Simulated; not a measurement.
Question: Coulomb parameter of the 5d shell of the osmium ion Os3+ in the model configuration [Xe] 4f14 5d4 6p1, as a second difference U = [E(n + 0.5) + E(n - 0.5) - 2 E(n)] / (0.5)^2 with all orbitals relaxed. "Bare": the charge of the atom changes with n. "Screened": the 6p shell takes up the change at fixed total charge, which measures U(5d,5d) + U(6p,6p) - 2 U(5d,6p). All-electron calculation, scalar-relativistic Kohn-Sham, PBE, spin-unpolarised, spherical densities, point nucleus. Program: a radial shooting solver on a logarithmic mesh with Libxc functionals. Estimate both.

Answer: U(bare) = 12.846 eV, U(screened by 6p) = 2.060 eV, against the Slater integral F0(5d,5d) = 15.728 eV with frozen orbitals.

Time and hardware: 5 timed runs behind this needed 0.22 to 0.23 s of wall time each (median 0.23 s), on one thread (processor not recorded).
